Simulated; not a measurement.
**Energy profile**

The step: CH₆S₂Si ([CH3][SiH]([SH])[SH]) → CH₄SSi ([CH3][SiH][S]) + H₂S (still joined by a long Si–S bond); bonds formed: S2–H4; bonds broken: S3–H4; bonds weakened to dative contacts: Si1–S2 (atoms numbered as in the saddle structure below).

Si1  (-0.631, 0.195, 0.015)
S2  (1.222, 0.938, -1.302)
S3  (-1.643, -0.547, -1.558)
H4  (0.215, 0.163, -2.014)
H5  (-1.028, 1.475, 0.666)
C6  (0.204, -0.901, 1.263)
H7  (0.601, 2.081, -1.639)
H8  (0.738, -1.715, 0.771)
H9  (-0.568, -1.348, 1.897)
H10  (0.892, -0.342, 1.901)
(Å)

Electronic energies by CCSD(T) at an estimated basis limit (MP2 extrapolated from triple and quadruple zeta, plus CCSD(T) − MP2 in triple zeta), on PBE0-D4/def2-TZVP structures; CH6S2Si, singlet; no counterpoise correction. Program: an electronic-structure code. Basis: def2-TZVPP and def2-QZVPP. Cores are frozen in the correlated methods. Extrapolation: Hartree–Fock as exp(−7.88 √X), correlation as X^−2.97.

(1) Give the profile in eV, counted from the start structure. (Judge from chemistry; the value comes from the calculation.)

T1 diagnostic: at most 0.016.

Results:

(1) Computed:
| point | eV |
| --- | --- |
| start structure | 0.000 |
| saddle | 1.644 |
| end structure | 1.404 |
| separated: CH4SSi (linked as [CH3][SiH][S]; Si1, S3, H5, C6, H8, H9, H10; singlet) + H2S (S2, H4, H7; singlet) | 1.782 |

For scale, one of the runs: CCSD(T)/def2-TZVPP, 241 basis functions (an equivalent command: `dft run in.yaml --threads 4`). Hardware: 4 CPU threads, shared host. Wall time 89 s; peak host memory 4.2 GiB.
